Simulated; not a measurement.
The gradient vanishes at this geometry of GeH6Si2 (point group C1).

```xyz
9

Si     0.4349    -0.2192     0.8364
Si     2.0926     0.0940    -0.5330
Ge    -1.7848     0.0473     0.0208
H      0.6250    -1.2997     1.8560
H      3.5078    -0.1271    -0.1080
H      1.9768     1.1480    -1.5843
H     -2.4189    -1.3056    -0.3875
H     -1.7515     0.9860    -1.2072
H     -2.6816     0.6876     1.1091
```
Charge 0, spin multiplicity 1.

### Question
A frequency calculation with PBE/def2-TZVP, restricted follows. What does it show?

### Answer
Minimum. Harmonic wavenumbers (cm⁻¹): 81, 83, 187, 313, 356, 399 (the lowest ones). Another start of this set ends 14.5 kcal/mol lower at this level ([SiH2]1[SiH2][GeH2]1; C2v).
